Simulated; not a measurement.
Reactions of `C[CH2][SnH2][SiH3]`.

Computed with an electronic-structure code on PBE0-D4/def2-TZVP structures; ΔE is electronic, products minus reactants. CCSD(T)/CBS adds triple-zeta CCSD(T) − MP2 to the extrapolated MP2 energy (def2 sets, frozen cores). This one scheme is used for every species. Functionals use def2-TZVPP. B3LYP here is the variant with VWN-RPA as its local correlation; programs differ in this. Elements past krypton have def2 core potentials. For Sn outer-core shells are correlated without core-valence functions, which leaves a few kJ/mol of doubt a bond. One conformer a species, not always the lowest.

```tsv
reaction	PBE0-D4 (kJ/mol)	B3LYP-D4 (kJ/mol)	CCSD(T)/CBS(def2) (kJ/mol)
`C[CH2][SnH2][SiH3]` + `[OH][SnH2][Cl]` → `[SiH3][O][SnH2][Cl]` + `C[CH2][SnH3]`	-59	-73	-72
`C[CH2][SnH2][SiH3]` + `C[SiH](Cl)Cl` → `C[Si]([SiH3])(Cl)Cl` + `C[CH2][SnH3]`	25	26	33
`C[CH2][SnH2][SiH3]` + `C=C(O)F` → `C=C(F)O[SiH3]` + `C[CH2][SnH3]`	-41	-57	-53
`C[CH2][SnH2][SiH3]` + `CF` → `F[CH2][SnH2][SiH3]` + `CC`	9	7	13
`C[CH2][SnH2][SiH3]` + `BNC` → `BN(C)[SiH3]` + `C[CH2][SnH3]`	6	-3	-3
`C[CH2][SnH2][SiH3]` + H₂ → `[CH3][SnH2][SiH3]` + CH₄	-80	-81	-77
`C[CH2][SnH2][SiH3]` + `N[SiH2]O[SiH3]` → `[SiH3]N[SiH2]O[SiH3]` + `C[CH2][SnH3]`	-17	-27	-24
`C[CH2][SnH2][SiH3]` + `OC1=CS1` → `[SiH3]OC1=CS1` + `C[CH2][SnH3]`	-48	-65	-61
`C[CH2][SnH2][SiH3]` + `NC[SiH2]N` → `CN[SiH2]CN` + `[CH3][SnH2][SiH3]`	31	28	34
`C[CH2][SnH2][SiH3]` + `CCC(N)=O` → `CCCCC(N)=O` + `[SiH3][SnH3]`	12	15	19
```

Largest T1 diagnostic: 0.013, for `CCC(N)=O`.

Wall times of runs on species here (2 to 18 atoms): PBE0-D4/def2-TZVPP single point (25 runs), 0.05 to 14 s each on 2 to 4 threads, plus one NVIDIA H100 GPU for 3 of the runs; PBE0-D4/def2-TZVP vibrational analysis (17 runs), 0.15 s to 3.8 min each on 2 to 4 threads. They ran on various AMD EPYC, Arm Neoverse and Intel Xeon processors (where recorded). Some hosts and some GPUs were shared with other jobs. The program was a development build.
